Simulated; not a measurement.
U XXX, 63 electrons, occupied as [Kr] 4d10 4f14 5s2 5p1 (the NIST ground configuration). Calculated with a radial shooting solver on a logarithmic mesh with Libxc functionals: Dirac Kohn-Sham, relativistic LDA (MacDonald-Vosko exchange, VWN5 correlation), spin-unpolarised, spherical densities, finite nucleus; open shells fill j = l - 1/2 first; Fermi nuclear charge, rms radius 5.8571 fm.

Radial electron density D(r) = 4 pi r^2 rho(r):

```
   r/bohr * D(r) (the largest magnitude, 177, reaches the edge; | marks zero)
0.0009274 |     *
 0.001054 |       *
 0.001198 |        *
 0.001373 |          *
  0.00156 |           *
 0.001773 |             *
 0.002031 |                *
 0.002309 |                  *
 0.002645 |                     *
 0.003006 |                        *
 0.003417 |                           *
 0.003914 |                              *
 0.004449 |                                 *
 0.005056 |                                    *
 0.005793 |                                       *
 0.006584 |                                         *
 0.007543 |                                           *
 0.008573 |                                           *
 0.009744 |                                           *
  0.01116 |                                          *
  0.01269 |                                         *
  0.01454 |                                       *
  0.01652 |                                      *
  0.01878 |                                      *
  0.02151 |                                       *
  0.02445 |                                         *
  0.02779 |                                             *
  0.03184 |                                                 *
  0.03618 |                                                    *
  0.04146 |                                                      *
  0.04712 |                                                     *
  0.05355 |                                                  *
  0.06135 |                                              *
  0.06973 |                                            *
  0.07925 |                                           *
   0.0908 |                                              *
   0.1032 |                                                  *
   0.1182 |                                                    *
   0.1344 |                                                  *
   0.1527 |                                            *
    0.175 |                                     *
   0.1989 |                                *
   0.2278 |                                *
    0.259 |                                   *
   0.2943 |                                    *
   0.3372 |                                  *
   0.3832 |                            *
   0.4356 |                    *
    0.499 |            *
   0.5672 |       *
   0.6498 |    *
   0.7385 |  *
   0.8394 |*
   0.9616 *
    1.093 *
    1.242 *
    1.423 *
    1.617 *
```

D(r) has 4 maxima, at r = 0.00885, 0.0425, 0.119, 0.294 bohr, and minima at 0.0182, 0.0749, 0.214 bohr, inside which lie 2.07, 10.91, 30.52 electrons.

The calculation behind this took 0.14 s on one thread (processor not recorded).
